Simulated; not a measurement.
All-electron atom: Hf2+ in [Xe] 4f14 5d2. All-electron calculation, Dirac Kohn-Sham, PBE, spin-unpolarised, spherical densities, point nucleus; open shells are shared between the two j in proportion to 2j + 1. Program: a radial shooting solver on a logarithmic mesh with Libxc functionals.

Normalised radial functions P(r) = r R(r) (large component), r in bohr:

```
   r/bohr * 4f5/2, o 4f7/2, + 5d3/2 (the largest magnitude, 1.21, reaches the edge; | marks zero, & curves that meet)
0.0008033                             &
  0.00108                             &
 0.001452                             &
 0.001952                             &
 0.002625                             &
 0.003501                             &
 0.004707                             &
 0.006328                             &
 0.008508                             &
  0.01144                             &
  0.01526                             &
  0.02051                             &
  0.02758                             &+
  0.03708                             &+
  0.04985                             & +
  0.06649                             |& +
  0.08939                             | & +
   0.1202                             |    &
   0.1616                             |  +     o*
   0.2155                             +              o*
   0.2898                         +   |                     &
   0.3896                      +      |                          &
   0.5238                        +    |                          &
   0.7042                             | +                    &
   0.9392                             |        +      *o
    1.263                             |         &    +
    1.698                             |    &          +
    2.283                             | &           +
    3.069                             |&       +
    4.093                             &    +
    5.503                             & +
    7.398                             &
```

4f5/2: eigenvalue -32.818 eV, 0 radial nodes, <r> = 0.670 bohr, 90 % of the charge inside 1.14 bohr. 4f7/2: eigenvalue -31.073 eV, 0 radial nodes, <r> = 0.683 bohr, 90 % of the charge inside 1.16 bohr. 5d3/2: eigenvalue -17.045 eV, 2 radial nodes at r = 0.217, 0.658 bohr, <r> = 2.08 bohr, 90 % of the charge inside 3.25 bohr.

Run time: the calculation behind this took 0.26 s of wall time on one thread (processor not recorded).
